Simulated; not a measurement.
The same redistribution along the group B, Al, In.

Computed with an electronic-structure code on PBE0-D4/def2-TZVP structures; ΔE is electronic, products minus reactants. CCSD(T)/CBS is the MP2 limit (def2-TZVPP, def2-QZVPP) plus CCSD(T) − MP2 in def2-TZVPP, frozen cores. Functionals use def2-TZVPP. B3LYP here is the variant with VWN-RPA as its local correlation; programs differ in this. Elements past krypton have def2 core potentials. For Br, In, Zr outer-core shells are correlated without core-valence functions, which leaves a few kJ/mol of doubt a bond. Scalar relativity is left out up to krypton. One conformer a species, not always the lowest.

```
                                                                                           reaction  HF/CBS(def2) (kJ/mol)  B3LYP-D4 (kJ/mol)  PBE0-D4 (kJ/mol)  CCSD(T)/CBS(def2) (kJ/mol)
                       `CB(O)Br` + `[OH][Zr]([OH])([F])[F]` → `OB(O)Br` + `[CH3][Zr]([OH])([F])[F]`                     61                 62                60                          63
`[CH3][Al]([OH])[Br]` + `[OH][Zr]([OH])([F])[F]` → `[OH][Al]([OH])[Br]` + `[CH3][Zr]([OH])([F])[F]`                     48                 50                52                          47
`[CH3][In]([OH])[Br]` + `[OH][Zr]([OH])([F])[F]` → `[OH][In]([OH])[Br]` + `[CH3][Zr]([OH])([F])[F]`                    155                151               151                         148
```

Largest T1 diagnostic: 0.017, for `[OH][Zr]([OH])([F])[F]`.

Wall times of runs on species here (6 to 9 atoms): PBE0-D4/def2-TZVPP single point (8 runs), 1 to 5.5 s each on 2 to 4 threads; PBE0-D4/def2-TZVP vibrational analysis (7 runs), 32 to 96 s each on 2 to 4 threads, plus one NVIDIA H100 GPU for 2 of the runs. They ran on various AMD EPYC and Arm Neoverse processors (where recorded). Some hosts and some GPUs were shared, so the times are rough. The program was a development build.
